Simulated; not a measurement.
Consider the ligand exchange at the Si–C bond: `[SiH3]C([SiH3])=[Se]` + `[CH3][In]([NH2])[OH]` → `[CH3][In]([NH2])[O][SiH3]` + `[SiH3]C=[Se]`.

Calculated with an electronic-structure code (gas phase, PBE0-D4/def2-TZVP geometries, no zero-point term in ΔE). CCSD(T)/CBS adds triple-zeta CCSD(T) − MP2 to the extrapolated MP2 energy (def2 sets, frozen cores). DFT in def2-TZVPP. Elements past krypton have def2 core potentials. For In, Se outer-core shells are correlated without core-valence functions, which leaves a few kJ/mol of doubt a bond. Scalar relativity is left out up to krypton. One conformer a species, not always the lowest.

`[SiH3]C([SiH3])=[Se]`:

Z-matrix (Å, degrees):
```
Si
C 1 1.877
H 1 1.481 2 110.7
H 1 1.488 2 107.8 3 121.0
H 1 1.489 2 109.2 3 -122.1
Si 2 1.877 1 120.4 3 163.8
Se 2 1.767 1 119.8 3 -16.3
H 6 1.489 2 109.2 1 42.2
H 6 1.481 2 110.7 1 164.3
H 6 1.488 2 107.8 1 -74.7
```

`[CH3][In]([NH2])[OH]`:

```xyz
10

C    -0.579    0.760    1.660
In   -0.015    0.084   -0.278
N     0.770   -1.680   -0.875
O    -0.442    1.273   -1.824
H    -1.257    1.606    1.558
H    -1.073   -0.040    2.212
H     0.304    1.074    2.216
H     1.214   -1.730   -1.779
H     1.289   -2.241   -0.216
H    -0.211    0.894   -2.674
```

`[CH3][In]([NH2])[O][SiH3]`:

```xyz
13

C     1.087    0.682    2.426
In    0.555    0.438    0.387
N     1.258    1.026   -1.397
O    -0.942   -0.856    0.065
Si   -1.760   -1.418   -1.212
H     1.247   -0.303    2.863
H     0.264    1.168    2.951
H     1.989    1.282    2.531
H     0.647    0.904   -2.192
H     1.770    1.890   -1.484
H    -3.231   -1.305   -0.996
H    -1.439   -0.657   -2.464
H    -1.444   -2.851   -1.478
```

`[SiH3]C=[Se]`:

Z-matrix (Å, degrees):
```
Si
C 1 1.871
H 1 1.489 2 108.7
H 1 1.489 2 108.8 3 117.3
H 1 1.480 2 109.8 3 -121.3
Se 2 1.754 1 124.0 3 120.7
H 2 1.092 1 118.4 3 -59.2
```

```tsv
species	revPBE-D4 energy (Eh)
`[SiH3]C([SiH3])=[Se]`	-3021.93527
`[CH3][In]([NH2])[OH]`	-361.94101
`[CH3][In]([NH2])[O][SiH3]`	-652.62568
`[SiH3]C=[Se]`	-2731.28357
```

Work out ΔE.

ΔE = (-652.62568) + (-2731.28357) − (-3021.93527) − (-361.94101) = -0.03297 Eh = -0.90 eV. CCSD(T)/CBS gives -1.10 eV.

Largest T1 diagnostic among the species: 0.015.

From r2SCAN to r2SCAN0 (25 % exact exchange), in def2-TZVPP and without D4, ΔE moves by −0.04 eV. The D4 term adds +0.05 eV with B3LYP and +0.03 eV with PBE0; it sums over pairs of atoms, weighted by their polarisabilities, and B3LYP, whose exchange is more repulsive, gets the larger term. Leaving LDA and LC-ωPBE aside and taking each functional with its dispersion term where it has one, the values, not all of them listed here, spread over 0.30 eV, from BHLYP-D4 to revPBE-D4.

B3LYP here is the variant with VWN-RPA as its local correlation; programs differ in this.

Wall times of runs on species here (7 to 13 atoms): revPBE-D4/def2-TZVPP single point (4 runs), 1.4 to 3.6 s each on 2 to 4 threads, plus one NVIDIA H100 GPU for one of the runs; LC-wPBE/def2-TZVPP single point (4 runs), 1.7 to 4.5 s each on 2 to 4 threads, plus one NVIDIA H100 GPU for one of the runs; PBE0-D4/def2-TZVP relaxation (4 runs), 20 to 26 s each on 2 to 4 threads, plus one NVIDIA H100 GPU for 2 of the runs; PBE0-D4/def2-TZVP vibrational analysis (4 runs), 59 s to 2.1 min each on 2 to 4 threads, plus one NVIDIA H100 GPU for 2 of the runs. They ran on various AMD EPYC, Arm Neoverse and Intel Xeon processors. The hosts and some GPUs were shared with other jobs. The program was a development build.
